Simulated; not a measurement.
# Ligand exchange: GeH2(CH3)(GeH3) + C4H9Cl → GeH2(GeH3)Cl + C5H12

Gas-phase species: GeH2(CH3)(GeH3), singlet; C4H9Cl (2-chlorobutane) `CCC(C)Cl`, singlet; GeH2(GeH3)Cl, singlet; C5H12 (isopentane) `CCC(C)C`, singlet. The partners trade CH3 for Cl: Ge–CH3 and C–Cl bonds give way to Ge–Cl and C–CH3.

Shapes, held fixed at every level: PBE0-D4/def2-TZVP. Flexible molecules stand in one conformer, not always the lowest. Programs: an electronic-structure code. Electronic energies: no zero-point or thermal term.

| level | kind | ΔE (kJ/mol) | less CCSD(T)/def2-TZVPP |
| --- | --- | --- | --- |
| HF/def2-SVP | Hartree–Fock | -107.9 | -20.8 |
| PBE-D4/def2-TZVPP | GGA | -84.4 | +2.7 |
| BHLYP-D4/def2-TZVPP | global hybrid | -96.1 | -9.0 |
| PBE0-D4/def2-TZVPP | global hybrid | -89.1 | -2.0 |
| CCSD(T)/def2-SVP | coupled cluster or CI | -96.8 | -9.7 |
| CCSD/def2-TZVPP | coupled cluster or CI | -90.0 | -2.9 |
| CCSD(T)/def2-TZVPP | coupled cluster or CI | -87.1 | 0.0 |

The highest level, CCSD(T)/def2-TZVPP, gives ΔE = -87.1 kJ/mol; the levels span -107.9 to -84.4. The column of differences is taken from that level and isn't an error. No measured value is set beside it here. Relativity is left out for Ge. Outer-core shells of Ge are correlated, in sets that cover them unevenly.

Run times: 23 timed runs behind this (inputs of 8 to 17 atoms) took 2 s to 4.3 min of wall time each (median 10 s), on 2 to 4 threads of various AMD EPYC and Arm Neoverse processors (where recorded), plus one NVIDIA H100 GPU for 5 of the runs. Some hosts and some GPUs were shared, and the program was a development build.
